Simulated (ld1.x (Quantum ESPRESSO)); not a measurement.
# Pseudopotential generation for Cu: PAW, PBEsol, scalar-relativistic.

copper (Cu), PAW, made with ld1.x (Quantum ESPRESSO) 7.5 (PBEsol, scalar-relativistic). Core [Ne] 3s2, reference 3p6 3d10 4s1 4p0. Waves: 4s (bound): rcut 1.90, rcutus 2.30 bohr; 4s channel at 0.75 Ry: rcut 1.90, rcutus 2.30 bohr; 3p (bound): rcut 1.05, rcutus 1.15 bohr; 4p (bound, empty): rcut 1.05, rcutus 1.15 bohr; 3d (bound): rcut 0.65, rcutus 0.85 bohr; 3d channel at 0.05 Ry: rcut 0.65, rcutus 0.85 bohr. Local part: all-electron potential smoothed inside 0.80 bohr (lloc = -1). Core correction: Bessel-smoothed model core inside 0.80 bohr. Augmentation charge: PSQ, inside the norm-conserving radii.

All-electron outer shells of the reference configuration (PBEsol, scalar-relativistic, ld1.x):

```json
{"shell": "2p", "level (eV)": "-916.42", "outermost node (bohr)": "–", "outermost maximum (bohr)": "0.16"}
{"shell": "3s", "level (eV)": "-114.40", "outermost node (bohr)": "0.29", "outermost maximum (bohr)": "0.61"}
{"shell": "3p", "level (eV)": "-72.00", "outermost node (bohr)": "0.26", "outermost maximum (bohr)": "0.62"}
{"shell": "3d", "level (eV)": "-5.06", "outermost node (bohr)": "–", "outermost maximum (bohr)": "0.60"}
{"shell": "4s", "level (eV)": "-4.61", "outermost node (bohr)": "0.89", "outermost maximum (bohr)": "2.27"}
{"shell": "4p", "level (eV)": "-0.64", "outermost node (bohr)": "0.98", "outermost maximum (bohr)": "3.56"}
```

Question: Is the overlap operator S = 1 + Σ q|β⟩⟨β| positive definite (Bessel basis up to 400 Ry)?

Answer: No: its lowest eigenvalue is -0.291, in the p channel, so the generalised eigenproblem breaks down once the basis is large enough.

Question: Tests: 3p6 3d10 4s0 4p0; 3p6 3d9 4s0 4p0; 3p6 3d8 4s0 4p0; 3p6 3d10 4s0 4p1; 3p6 3d7 4s0 4p0; 3p6 3d10 4s0.5 4p0; 3p6 3d9 4s2 4p0. Which has the largest error in its energy relative to the reference configuration, and how large is it?

Answer: 3p6 3d7 4s0 4p0, with -190 meV (all-electron minus pseudo) on +128.08 eV.

The ghost test of this file was not conclusive. Its overlap operator is not positive definite in a basis up to 400 Ry (lowest eigenvalue s -0.15, p -0.29), so the file is unfit for use: the generalised eigenproblem breaks down once the basis is large enough, and its test numbers describe a broken file.

The calculation behind this took 2.8 s of wall time on one thread (processor not recorded).
